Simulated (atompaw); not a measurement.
# Building the PAW (atompaw) potential for Br (Z = 35) (LDA (PW92), scalar-relativistic).

Br, PAW, made with atompaw 4.2.0.5 (LDA (PW92), scalar-relativistic). Core [Ar] 3d10, reference 4s2 4p5. Waves: 4s (bound); 4s channel at -1 Ry; 4p (bound); 4p channel at 1.55 Ry; 4d channel at 0.35 Ry; 4d channel at 1.9 Ry. Local part: ultrasoft scheme with l = 3 at 0.5 Ry, radius 1.20 bohr. Core correction: smooth core density matched at 1.45 bohr. Augmentation charge: sinc compensation charge, radius 1.35 bohr; PAW radius 1.60 bohr; waves and projectors: bloechl.

All-electron outer shells of the reference configuration (LDA (PW92), scalar-relativistic, ld1.x):

```
shell  level (eV)  outermost node (bohr)  outermost maximum (bohr)
   3p     -173.21                   0.21                      0.48
   3d      -67.00                      –                      0.43
   4s      -20.32                   0.67                      1.41
   4p       -8.00                   0.70                      1.66
```

Does this generation succeed?

No. atompaw 4.2.0.5 stopped with "atompaw: terminating projector 1000": the iteration for the Blöchl projector did not settle.

Run time: the atompaw run behind this lasted 3.6 s of wall time on one thread (processor not recorded).
